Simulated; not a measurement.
Nudged elastic band run: C3H7AlOSi

input.yaml

```yaml
crystal:
  periodic: [false, false, false]
  atoms:
    - { symbol: C, position_ang: [-1.946832, -0.897402, -0.450677] }
    - { symbol: C, position_ang: [-0.740365, -0.326966, -0.280895] }
    - { symbol: Al, position_ang: [-0.203874, 1.523264, -0.862348] }
    - { symbol: Si, position_ang: [0.652838, -1.125023, 0.635681] }
    - { symbol: C, position_ang: [1.749703, 0.45573, 0.903139] }
    - { symbol: O, position_ang: [1.4178, 1.491271, 0.326441] }
    - { symbol: H, position_ang: [-2.214125, -1.898858, -0.082391] }
    - { symbol: H, position_ang: [-2.763717, -0.383916, -0.977746] }
    - { symbol: H, position_ang: [-1.064673, 2.735274, -0.280585] }
    - { symbol: H, position_ang: [0.494656, 1.647167, -2.29463] }
    - { symbol: H, position_ang: [0.418251, -1.724362, 1.987574] }
    - { symbol: H, position_ang: [1.549525, -2.04671, -0.134118] }
    - { symbol: H, position_ang: [2.671114, 0.51553, 1.525356] }
basis:
  gaussian: { orbitals: def2-SVP }
hamiltonian:
  xc: pbe0
neb:
  order_check: false
  images: 7
  f_tol: 0.05
  max_iterations: 29
  final_atoms:
    - { symbol: C, position_ang: [-1.25540323, 0.0164149, -0.65126676] }
    - { symbol: C, position_ang: [0.12027983, -0.66950932, -0.54816003] }
    - { symbol: Al, position_ang: [-0.76571634, 1.8617092, -0.15876108] }
    - { symbol: Si, position_ang: [0.77920971, -1.28558608, 1.10535053] }
    - { symbol: C, position_ang: [1.23065657, 0.23115402, 0.08927085] }
    - { symbol: O, position_ang: [0.83854872, 1.53258268, 0.39588678] }
    - { symbol: H, position_ang: [-2.0093415, -0.40372508, 0.04273525] }
    - { symbol: H, position_ang: [-1.68769417, -0.09805182, -1.65758249] }
    - { symbol: H, position_ang: [0.42807797, -1.17982294, -1.46517427] }
    - { symbol: H, position_ang: [-1.39850618, 3.32311457, -0.12987514] }
    - { symbol: H, position_ang: [-0.18159115, -1.09471909, 2.23851317] }
    - { symbol: H, position_ang: [1.72074413, -2.44537461, 1.18953742] }
    - { symbol: H, position_ang: [2.20103664, 0.17681258, -0.43567324] }
  initial_path:
    images:
      - { positions_ang: [[-1.946832, -0.897402, -0.450677], [-0.740365, -0.326966, -0.280895], [-0.203874, 1.523264, -0.862348], [0.652838, -1.125023, 0.635681], [1.749703, 0.45573, 0.903139], [1.4178, 1.491271, 0.326441], [-2.214125, -1.898858, -0.082391], [-2.763717, -0.383916, -0.977746], [-1.064673, 2.735274, -0.280585], [0.494656, 1.647167, -2.29463], [0.418251, -1.724362, 1.987574], [1.549525, -2.04671, -0.134118], [2.671114, 0.51553, 1.525356]] }
      - { positions_ang: [[-1.91911322, -0.7379432, -0.3187587], [-0.72457057, -0.25118059, -0.32779919], [-0.26566716, 1.44554897, -1.14765428], [0.71267791, -1.04908738, 0.54173199], [1.70343446, 0.41081836, 1.05420452], [1.29138501, 1.27770658, 0.86932001], [-2.15874838, -1.64159206, 0.16835025], [-2.75236072, -0.21361508, -0.82236805], [-1.17278143, 2.19638466, -0.55674608], [0.63291511, 1.59965196, -2.35914207], [0.4196146, -1.81845461, 1.71965167], [1.61767787, -1.80677262, -0.29560838], [2.63583751, 0.553534, 1.48961932]] }
      - { positions_ang: [[-1.89139444, -0.57848441, -0.18684041], [-0.70877614, -0.17539518, -0.37470338], [-0.32746031, 1.36783394, -1.43296056], [0.77251782, -0.97315175, 0.44778297], [1.65716592, 0.36590672, 1.20527005], [1.16497003, 1.06414216, 1.41219902], [-2.10337175, -1.38432613, 0.4190915], [-2.74100445, -0.04331415, -0.66699011], [-1.28088986, 1.65749533, -0.83290717], [0.77117422, 1.55213692, -2.42365414], [0.42097821, -1.91254721, 1.45172935], [1.68583074, -1.56683523, -0.45709876], [2.60056101, 0.59153801, 1.45388265]] }
      - { positions_ang: [[-1.86367566, -0.41902561, -0.05492211], [-0.69298171, -0.09960977, -0.42160758], [-0.38925347, 1.29011892, -1.71826684], [0.83235773, -0.89721613, 0.35383396], [1.61089739, 0.32099507, 1.35633557], [1.03855504, 0.85057774, 1.95507803], [-2.04799513, -1.12706019, 0.66983275], [-2.72964817, 0.12698677, -0.51161216], [-1.38899828, 1.11860599, -1.10906825], [0.90943333, 1.50462187, -2.48816622], [0.42234181, -2.00663982, 1.18380702], [1.75398361, -1.32689785, -0.61858915], [2.56528452, 0.62954201, 1.41814597]] }
      - { positions_ang: [[-1.83595688, -0.25956681, 0.07699618], [-0.67718727, -0.02382436, -0.46851177], [-0.45104662, 1.21240389, -2.00357312], [0.89219764, -0.82128051, 0.25988495], [1.56462885, 0.27608343, 1.50740109], [0.91214005, 0.63701332, 2.49795703], [-1.9926185, -0.86979425, 0.92057401], [-2.7182919, 0.2972877, -0.35623422], [-1.49710671, 0.57971665, -1.38522933], [1.04769243, 1.45710683, -2.55267829], [0.42370541, -2.10073243, 0.9158847], [1.82213648, -1.08696047, -0.78007953], [2.53000802, 0.66754601, 1.38240929]] }
      - { positions_ang: [[-1.69081847, -0.19057139, -0.10506955], [-0.4778205, -0.1852456, -0.48842383], [-0.52971405, 1.37473022, -1.54237011], [0.86395066, -0.9373569, 0.47125134], [1.48113578, 0.26485108, 1.15286853], [0.89374222, 0.86090566, 1.97243947], [-1.99679925, -0.75327696, 0.70111432], [-2.46064247, 0.19845282, -0.68157128], [-1.01581054, 0.13983175, -1.40521557], [0.43614278, 1.92360877, -1.9469775], [0.27238127, -1.84922909, 1.24654181], [1.7967884, -1.426564, -0.28767529], [2.44776518, 0.54486265, 0.92788866]] }
      - { positions_ang: [[-1.54568005, -0.12157596, -0.28713529], [-0.27845372, -0.34666684, -0.5083359], [-0.60838148, 1.53705655, -1.0811671], [0.83570367, -1.0534333, 0.68261774], [1.39764271, 0.25361873, 0.79833597], [0.87534438, 1.084798, 1.44692191], [-2.00098, -0.63675967, 0.48165463], [-2.20299303, 0.09961794, -1.00690835], [-0.53451437, -0.30005315, -1.4252018], [-0.17540687, 2.3901107, -1.34127671], [0.12105713, -1.59772576, 1.57719893], [1.77144031, -1.76616754, 0.20472895], [2.36552233, 0.4221793, 0.47336803]] }
      - { positions_ang: [[-1.40054164, -0.05258053, -0.46920102], [-0.07908694, -0.50808808, -0.52824797], [-0.68704891, 1.69938288, -0.61996409], [0.80745669, -1.16950969, 0.89398413], [1.31414964, 0.24238637, 0.44380341], [0.85694655, 1.30869034, 0.92140434], [-2.00516075, -0.52024238, 0.26219494], [-1.9453436, 0.00078306, -1.33224542], [-0.0532182, -0.73993805, -1.44518804], [-0.78695653, 2.85661264, -0.73557592], [-0.03026701, -1.34622242, 1.90785605], [1.74609222, -2.10577108, 0.69713318], [2.28327949, 0.29949594, 0.0188474]] }
      - { positions_ang: [[-1.25540323, 0.0164149, -0.65126676], [0.12027983, -0.66950932, -0.54816003], [-0.76571634, 1.8617092, -0.15876108], [0.77920971, -1.28558608, 1.10535053], [1.23065657, 0.23115402, 0.08927085], [0.83854872, 1.53258268, 0.39588678], [-2.0093415, -0.40372508, 0.04273525], [-1.68769417, -0.09805182, -1.65758249], [0.42807797, -1.17982294, -1.46517427], [-1.39850618, 3.32311457, -0.12987514], [-0.18159115, -1.09471909, 2.23851317], [1.72074413, -2.44537461, 1.18953742], [2.20103664, 0.17681258, -0.43567324]] }
```

Run as:

```bash
$ dft run input.yaml --threads 2 --pin off --max-ram 3072MiB --backend cpu --events-out ev --progress --plain --runs-dir out
```

Output, in part (warnings, iteration lines):

```
NEB end point (image 0): max|allowed force component| = 1.012e-2 eV/Å (the criterion of neb.relax_end_points is 1.000e-2)
WARN: NEB end point (image 8): max|allowed force component| = 2.187e-1 eV/Å (the criterion of neb.relax_end_points is 1.000e-2). That is over neb.f_tol: it is no minimum, so the barrier can be far off. Relax it first
NEB iter   1: max|band force component| = 7.700e1 eV/Å  barrier→ = 18.7202 eV  barrier← = 19.3599 eV  Δτ_max = 0.2000 Å  (264 SCF iters)
NEB iter   2: max|band force component| = 1.511e1 eV/Å  barrier→ = 7.0203 eV  barrier← = 7.6601 eV  Δτ_max = 0.2000 Å  (254 SCF iters)
NEB iter   3: max|band force component| = 7.711e0 eV/Å  barrier→ = 4.5768 eV  barrier← = 5.2166 eV  Δτ_max = 0.1964 Å  (245 SCF iters)
NEB iter   4: max|band force component| = 3.400e0 eV/Å  barrier→ = 4.1501 eV  barrier← = 4.7899 eV  Δτ_max = 0.2000 Å  (258 SCF iters)
NEB iter   5: max|band force component| = 2.050e0 eV/Å  barrier→ = 4.0084 eV  barrier← = 4.6481 eV  Δτ_max = 0.2000 Å  (234 SCF iters)
NEB iter   6: max|band force component| = 3.649e0 eV/Å  barrier→ = 3.9372 eV  barrier← = 4.5769 eV  Δτ_max = 0.1003 Å  (223 SCF iters)
NEB iter   7: max|band force component| = 1.536e0 eV/Å  barrier→ = 3.8135 eV  barrier← = 4.4533 eV  Δτ_max = 0.2000 Å  (225 SCF iters)
NEB iter   8: max|band force component| = 1.395e0 eV/Å  barrier→ = 3.5662 eV  barrier← = 4.2060 eV  Δτ_max = 0.1997 Å  (223 SCF iters)
NEB iter   9: max|band force component| = 1.010e0 eV/Å  barrier→ = 3.3165 eV  barrier← = 3.9562 eV  Δτ_max = 0.2000 Å  (227 SCF iters)
NEB iter  10: max|band force component| = 6.865e-1 eV/Å  barrier→ = 3.0073 eV  barrier← = 3.6471 eV  Δτ_max = 0.2000 Å  (228 SCF iters)
NEB iter  11: max|band force component| = 1.317e0 eV/Å  barrier→ = 2.5698 eV  barrier← = 3.2096 eV  Δτ_max = 0.1048 Å  (229 SCF iters)
NEB iter  12: max|band force component| = 7.276e-1 eV/Å  barrier→ = 2.2195 eV  barrier← = 2.8592 eV  Δτ_max = 0.0999 Å  (215 SCF iters)
NEB iter  13: max|band force component| = 5.312e-1 eV/Å  barrier→ = 2.0252 eV  barrier← = 2.6650 eV  Δτ_max = 0.1009 Å  (214 SCF iters)
NEB iter  14: max|band force component| = 8.047e-1 eV/Å  barrier→ = 1.9900 eV  barrier← = 2.6297 eV  CI = image 4  Δτ_max = 0.1007 Å  (211 SCF iters)
NEB iter  15: max|band force component| = 9.619e-1 eV/Å  barrier→ = 2.0211 eV  barrier← = 2.6609 eV  CI = image 4  Δτ_max = 0.2000 Å  (213 SCF iters)
NEB iter  16: max|band force component| = 1.166e0 eV/Å  barrier→ = 2.1136 eV  barrier← = 2.7533 eV  CI = image 4  Δτ_max = 0.2000 Å  (219 SCF iters)
NEB iter  17: max|band force component| = 1.705e0 eV/Å  barrier→ = 2.6302 eV  barrier← = 3.2699 eV  CI = image 4  Δτ_max = 0.2000 Å  (223 SCF iters)
NEB iter  18: max|band force component| = 2.103e0 eV/Å  barrier→ = 2.9834 eV  barrier← = 3.6231 eV  CI = image 4  Δτ_max = 0.2000 Å  (214 SCF iters)
NEB iter  19: max|band force component| = 1.765e0 eV/Å  barrier→ = 3.1345 eV  barrier← = 3.7742 eV  CI = image 4  Δτ_max = 0.1976 Å  (214 SCF iters)
NEB iter  20: max|band force component| = 1.671e0 eV/Å  barrier→ = 3.2083 eV  barrier← = 3.8480 eV  CI = image 4  Δτ_max = 0.2000 Å  (212 SCF iters)
NEB iter  21: max|band force component| = 1.549e0 eV/Å  barrier→ = 3.2419 eV  barrier← = 3.8816 eV  CI = image 4  Δτ_max = 0.2000 Å  (215 SCF iters)
NEB iter  22: max|band force component| = 1.503e0 eV/Å  barrier→ = 3.2916 eV  barrier← = 3.9313 eV  CI = image 4  Δτ_max = 0.1978 Å  (205 SCF iters)
NEB iter  23: max|band force component| = 1.565e0 eV/Å  barrier→ = 3.5747 eV  barrier← = 4.2145 eV  CI = image 4  Δτ_max = 0.1987 Å  (218 SCF iters)
NEB iter  24: max|band force component| = 1.323e0 eV/Å  barrier→ = 4.1662 eV  barrier← = 4.8060 eV  CI = image 4  Δτ_max = 0.1985 Å  (229 SCF iters)
NEB iter  25: max|band force component| = 9.270e-1 eV/Å  barrier→ = 3.9851 eV  barrier← = 4.6248 eV  CI = image 4  Δτ_max = 0.1502 Å  (220 SCF iters)
NEB iter  26: max|band force component| = 7.381e-1 eV/Å  barrier→ = 3.8537 eV  barrier← = 4.4935 eV  CI = image 4  Δτ_max = 0.2000 Å  (231 SCF iters)
NEB iter  27: max|band force component| = 1.506e0 eV/Å  barrier→ = 3.8199 eV  barrier← = 4.4597 eV  CI = image 4  Δτ_max = 0.1004 Å  (225 SCF iters)
NEB iter  28: max|band force component| = 6.370e-1 eV/Å  barrier→ = 3.7607 eV  barrier← = 4.4004 eV  CI = image 4  Δτ_max = 0.1922 Å  (232 SCF iters)
NEB iter  29: max|band force component| = 6.486e-1 eV/Å  barrier→ = 3.7487 eV  barrier← = 4.3884 eV  CI = image 4  Δτ_max = 0.1000 Å  (226 SCF iters)
Error: NEB band did not converge after 29 iterations: max|band force component| = 6.49e-1 eV/Å (threshold 5.0e-2); raise `neb.max_iterations` in a new run, which can start from the last band evaluated (`neb.initial_path`, with `crystal.atoms` and `neb.final_atoms` set to its first and last images), …
```

It did not converge within its limit. The band didn't meet its force threshold, so its energies are provisional: the largest band force was still 0.65 eV/Å, and over the last iterations the top moved between 3.75 and 3.82 eV. Neighbouring images lie up to 1.9 Å apart, so the band is torn or far too coarse. The end points aren't both relaxed to the band's threshold either. The orbitals stay closed-shell, which can raise the energy where a bond breaks towards radicals; this wasn't checked here.

Final band (atoms are numbered from 1 in the order of the input):

| image | path coordinate (Å) | energy (kcal/mol) | C2–Al3 (Å) | Al3–H9 (Å) | C1–Al3 (Å) |
| --- | --- | --- | --- | --- | --- |
| 0 | 0.00 | 0.0 | 2.01 | 1.60 | 3.01 |
| 1 | 1.53 | 1.4 | 2.01 | 1.59 | 2.97 |
| 2 | 3.07 | 15.2 | 1.97 | 1.60 | 2.79 |
| 3 | 4.60 | 25.7 | 1.94 | 1.58 | 2.66 |
| 4 | 6.13 | 86.4 | 1.89 | 1.78 | 2.26 |
| 5 | 8.03 | 9.2 | 1.98 | 2.84 | 1.89 |
| 6 | 9.90 | 3.1 | 2.26 | 2.77 | 2.00 |
| 7 | 11.76 | -7.1 | 2.48 | 3.10 | 1.95 |
| 8 | 13.63 | -14.8 | 2.71 | 3.52 | 1.97 |

Time of the run: 15 min on 2 threads of Intel(R) Xeon(R) Platinum 8488C (Sapphire Rapids), with other jobs on the host, peak memory 0.35 GiB.
